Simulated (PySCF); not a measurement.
Electron correlation in Po(2+) (polonium, charge +2)

[Xe] 4f14 5d10 6s2 6p2, high-spin 3P determinant. Calculation: PySCF 2.14, in cc-pVTZ-PP with ECP60MDF; a scalar-relativistic core potential. Frozen: 5s2 5p6 5d10; 4 electrons correlated.

MP2 pair energies summed by pair of shells (mhartree):

```json
{"pair": "6s-6p", "energy": "-23.63", "share (%)": "62.4"}
{"pair": "6s-6s", "energy": "-10.46", "share (%)": "27.6"}
{"pair": "6p-6p", "energy": "-3.79", "share (%)": "10.0"}
```

Total MP2 correlation energy: -37.88 mhartree.

Same-spin part -6.70 and opposite-spin part -31.18 mhartree; SCS-MP2 scales them by 1/3 and 6/5 to -39.65 mhartree.

```tsv
level	correlation energy (mhartree)
CCSD	-47.62
(T)	-0.78
CCSD(T)	-48.40
```

Diagnostics: T1 = 0.0048, D1 = 0.0120, largest double amplitude 0.070.

Task: Is a single reference adequate?

Result: Mostly. T1 lies below 0.03, but a double amplitude of this size points to a near-degeneracy that CCSD handles and MP2 describes poorly.

Spin-orbit coupling is strong in this species, so the high-spin LS determinant is a model state.

Of two timed runs behind this, the shorter needed 0.01 s of wall time and the longer 0.32 s, on one thread of Arm Neoverse V1. The hosts were shared with other jobs. Work shared with other runs, such as the integrals, isn't counted.
